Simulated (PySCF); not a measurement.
Assigning NMR signals

Atoms are numbered as in `[CH3:1][Si:2]([CH3:3])([CH3:4])[c:5]1[o:6][cH:7][cH:8][p:9]1`; H(Xn) means a hydrogen on atom n.

Non-relativistic, a single conformation, one averaged value for each set of equivalent atoms, no solvent. Shieldings: GIAO PBE0/pcSseg-1; GFN2-xTB structure; PySCF.

Shifts are taken against calculated references (same method and geometry level): TMS for 13C and 1H.

(1) Assign these signals to the numbered atoms. 13C{1H} NMR (computed): δ 215.2, 158.3, 133.1, 1.0.

(2) Assign these signals to the numbered atoms. 1H NMR (300 MHz, computed): δ 8.45 (m, 1H), 7.51 (m, 1H), 0.34 (s, 9H).

## Answers

(1) 
215.2 → C5, substituted aromatic carbon next to the ring oxygen
158.3 → C7, aromatic CH next to the ring oxygen
133.1 → C8, aromatic CH: the aromatic region
1.0 → C1/C3/C4, methyl carbon bonded to Si: an electropositive neighbour leaves it electron-rich and shielded

(2) 
8.45 → H(C7), hydrogen on an aromatic CH next to the ring oxygen: the ring current deshields protons in the ring plane
7.51 → H(C8), hydrogen on an aromatic CH: ring-current deshielding
0.34 → H(C1)/H(C3)/H(C4), hydrogen on a methyl carbon bonded to Si: an electropositive neighbour shields it, as in TMS itself

Splittings by 31P in the carbon and heteronuclear signals aren't shown, as no couplings were computed. Shifts are as computed. Against solution values, carbons near 30 ppm lie about +3 ppm off and those near 130 ppm about +5 ppm. Of 1211 compounds with measured shifts, 218 miss one by over three times the rms of a fit or turn the order of signals round; such compounds aren't used in these exercises. No couplings were computed; multiplicities are counted from neighbouring protons, with m where these are inequivalent, close in shift, in a saturated or five-membered ring or joined by F or P, and br s for small geminal =CH2 splittings.

The PBE0/pcSseg-1 NMR shielding run behind this (20 atoms in its input) needed 2.2 min on one thread (processor not recorded).
